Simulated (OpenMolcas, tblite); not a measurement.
# A ladder of methods for CH2BCl2F (SMILES FB(Cl)CCl)

CH2BCl2F: 7 atoms, total charge 0, spin state singlet. As SMILES, `FB(Cl)CCl`. The coordinates come from a PBE0-D4/def2-TZVP relaxation. This is one conformer, not always the lowest.

Each level gives the HOMO–LUMO gap (eV). The values are calculated.

```
                              level            kind     program  value (eV)   CPU time
                          IPEA1-xTB  semi-empirical      tblite        5.49          -
    HF/6-31G* (spherical functions)    Hartree–Fock  OpenMolcas       14.87      8.7 s
 SVWN5/6-31G* (spherical functions)             LDA  OpenMolcas        4.85       21 s
revPBE/6-31G* (spherical functions)             GGA  OpenMolcas        5.06       28 s
r2SCAN/6-31G* (spherical functions)        meta-GGA  OpenMolcas        5.61       38 s
 BHLYP/6-31G* (spherical functions)   global hybrid  OpenMolcas        9.91       28 s
B2PLYP/6-31G* (spherical functions)   double hybrid  OpenMolcas       10.22       21 s
```

The values span 4.85 to 14.87 eV. Orbital gaps aren't excitation energies, and those of double hybrids come from the SCF part alone; they tend to grow with the share of exact exchange. Times are those of the runs behind each value, whatever else they computed, on shared processors: orders of magnitude only.

Wall times with 7 atoms in the input: OpenMolcas (6 runs), 8.7 to 39 s each on one thread of Arm Neoverse V1. The times give a sense of scale. The hosts were shared, so the times are rough.
